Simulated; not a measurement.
Reaction (redistribution): `[AlH2][O][SiH2][AlH2]` + `C=C(F)[SiH2]N` → `N[SiH2][AlH2]` + `C=C(F)[SiH2][O][AlH2]`

Calculated with an electronic-structure code (gas phase, PBE0-D4/def2-TZVP geometries, no zero-point term in ΔE). CCSD(T)/CBS adds triple-zeta CCSD(T) − MP2 to the extrapolated MP2 energy (def2 sets, frozen cores). DFT in def2-TZVPP. B3LYP here is the variant with VWN-RPA as its local correlation; programs differ in this. One conformer a species, not always the lowest. Close contacts that the SMILES don't draw, and that count in the energies: Al···F 2.08 Å in `C=C(F)[SiH2][O][AlH2]`.

| level | ΔE (kcal/mol) | difference from CCSD(T)/CBS |
| --- | --- | --- |
| ωB97X-V | -5.2 | 0.4 |
| PBE0 | -3.8 | 1.8 |
| B3LYP | -2.6 | 3.0 |
| MP2/def2-TZVPP | -5.1 | 0.5 |
| SCS-MP2/def2-TZVPP | -4.7 | 0.9 |
| HF/def2-QZVPP | -1.8 | 3.8 |
| MP2/def2-QZVPP | -5.2 | 0.4 |
| SCS-MP2/def2-QZVPP | -4.8 | 0.8 |
| HF/CBS(def2) | -1.8 | 3.8 |
| CCSD/CBS(def2) | -5.0 | 0.6 |
| CCSD(T)/CBS | -5.6 | 0 |

Largest T1 diagnostic among the species: 0.013.

The D4 term adds −1.3 kcal/mol with B3LYP and −0.7 kcal/mol with PBE0; it sums over pairs of atoms, weighted by their polarisabilities, and B3LYP, whose exchange is more repulsive, gets the larger term. In def2-TZVPP, CCSD(T) changes the Hartree–Fock value by −3.8 kcal/mol (the triples alone add −0.6 kcal/mol) and MP2 changes it by −3.4 kcal/mol.

CCSD(T)/CBS has its own doubt, a few kJ/mol and more with outer-core shells, so smaller differences from it don't rank the levels.

Wall-clock times of runs on species here (9 to 12 atoms): PBE0-D4/def2-TZVPP single point (4 runs), 2.2 to 4.7 s each; MP2/def2-QZVPP single point (4 runs), 14 to 45 s each; PBE0-D4/def2-TZVP relaxation (4 runs), 27 to 71 s each; CCSD(T)/def2-TZVPP single point (4 runs), 40 s to 6.9 min each. They ran on 2 to 4 threads of various AMD EPYC and Arm Neoverse processors. The hosts were shared, and the program was a development build.
